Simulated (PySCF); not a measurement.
In(H)2(F)(HOMe) (CH₆FInO), SMILES CO.[F][InH2] (of its parts, which are bonded in the computed structure), neutral, multiplicity 1. Geometry optimised at PBE-D3(BJ)/def2-SVP. The def2 effective core potentials stand for the cores of In; spin–orbit coupling is left out.

The numbers are results of PBE-D3(BJ)/def2-SVP in PySCF, not measurements.

Harmonic wavenumbers (cm⁻¹): 116, 120, 140, 243, 275, 301, 409, 495, 560, 573, 965, 1053, 1128, 1140, 1384, 1415, 1421, 1439, 1756, 1789, 2939, 3026, 3028, 3073. Rotational constants (GHz): 6.088, 2.275, 1.814; symmetry number 1.

Work out the zero-point energy and the ideal-gas rigid-rotor harmonic-oscillator thermochemistry at 298.15 K and 1 atm.

ZPE = ½ Σ hcν = ½ × 28786 cm⁻¹ = 41.15 kcal/mol. H − E(el) = 46.32 kcal/mol. Entropy in cal/(mol K): translation 41.26, rotation 26.95, vibration 16.83, total 85.04. G − E(el) = 20.97 kcal/mol. Cp = 25.52 cal/(mol K). Modes under 150 cm⁻¹ make the vibrational entropy uncertain.
